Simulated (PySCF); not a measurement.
Caution: the restricted solution is unstable towards spin-unrestricted or complex orbitals, so a lower solution exists.

Z-matrix (Å, degrees):
```
Si
H 1 1.4853
H 1 1.4883 2 111.70
H 1 1.5516 2 102.28 3 108.80
Al 4 2.0932 1 93.36 2 129.26
H 5 1.5871 4 92.46 1 123.73
H 5 1.5941 6 124.11 4 -94.47
Si 1 2.3771 2 119.47 4 121.27
```
Charge 0, spin multiplicity 1.

**Question.** Predict the dipole moment, HOMO, LUMO, HOMO–LUMO gap and total energy from PBE0-D3(BJ)/def2-TZVP in PySCF.

**Answer.** 
dipole moment: 0.84 D
HOMO: -6.36 eV
LUMO: -3.61 eV
HOMO–LUMO gap: 2.75 eV
total energy: -22422.25 eV
